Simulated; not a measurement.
Reactions of `N[SiH2][GeH2][NH2]`.

Computed with an electronic-structure code on PBE0-D4/def2-TZVP structures; ΔE is electronic, products minus reactants. CCSD(T)/CBS is the MP2 limit (def2-TZVPP, def2-QZVPP) plus CCSD(T) − MP2 in def2-TZVPP, frozen cores. This one scheme is used for every species. DFT in def2-TZVPP. For As, Ge outer-core shells are correlated without core-valence functions, which leaves a few kJ/mol of doubt a bond. Scalar relativity is left out up to krypton. One conformer a species, not always the lowest.

| reaction | PBE-D4 (kJ/mol) | HF/CBS(def2) (kJ/mol) | ωB97M-V (kJ/mol) |
| --- | --- | --- | --- |
| `N[SiH2][GeH2][NH2]` + `N[SiH2]S[Si](N)(F)F` → `N[SiH2][S][GeH2][NH2]` + `N[SiH2][Si](N)(F)F` | 26 | 28 | 31 |
| `N[SiH2][GeH2][NH2]` + `[NH2][GeH2][NH2]` → `N[SiH2][NH][GeH2][NH2]` + `[NH2][GeH3]` | -52 | -86 | -72 |
| `N[SiH2][GeH2][NH2]` + NH₃ → `N[SiH2]N` + `[NH2][GeH3]` | -37 | -79 | -58 |
| `N[SiH2][GeH2][NH2]` + `N[SiH](O)F` → `[NH2][GeH2][O][SiH](N)F` + `N[SiH3]` | -37 | -78 | -58 |
| `N[SiH2][GeH2][NH2]` + `[OH][GeH3]` → `N[SiH2][O][GeH3]` + `[NH2][GeH3]` | -93 | -147 | -119 |
| `N[SiH2][GeH2][NH2]` + `O[CH2][GeH3]` → `N[SiH2][GeH3]` + `[NH2][GeH2][CH2]O` | -22 | -9 | -21 |
| `N[SiH2][GeH2][NH2]` + `O[AsH]O` → `[NH2][GeH2][SiH2]O` + `N[AsH]O` | -37 | -30 | -39 |
| `N[SiH2][GeH2][NH2]` + `[NH2][GeH2][OH]` → `[NH2][GeH2][O][GeH2][NH2]` + `N[SiH3]` | -37 | -76 | -58 |
| `N[SiH2][GeH2][NH2]` + `N[SiH](O)Cl` → `[NH2][GeH2][O][SiH](N)Cl` + `N[SiH3]` | -38 | -78 | -59 |
| `N[SiH2][GeH2][NH2]` + `N[SiH2]N` → `N[SiH2][NH][GeH2][NH2]` + `N[SiH3]` | -1 | -35 | -19 |

(1) Give the CCSD(T)/CBS values in the same order. (Estimate.)

Largest T1 diagnostic: 0.013, for `O[AsH]O`.

Results:

(1) The program gave: 30, -70, -54, -55, -117, -20, -38, -57, -56, -20 kJ/mol.

Wall-clock times of runs on species here (4 to 14 atoms): PBE-D4/def2-TZVPP single point (24 runs), 0.4 to 15 s each on 2 to 4 threads, plus one NVIDIA H100 GPU for 7 of the runs; PBE0-D4/def2-TZVP vibrational analysis (13 runs), 7.5 s to 2.5 min each on 2 to 4 threads. They ran on various AMD EPYC, Arm Neoverse and Intel Xeon processors (where recorded). Some hosts and some GPUs were shared with other jobs. The program was a development build.
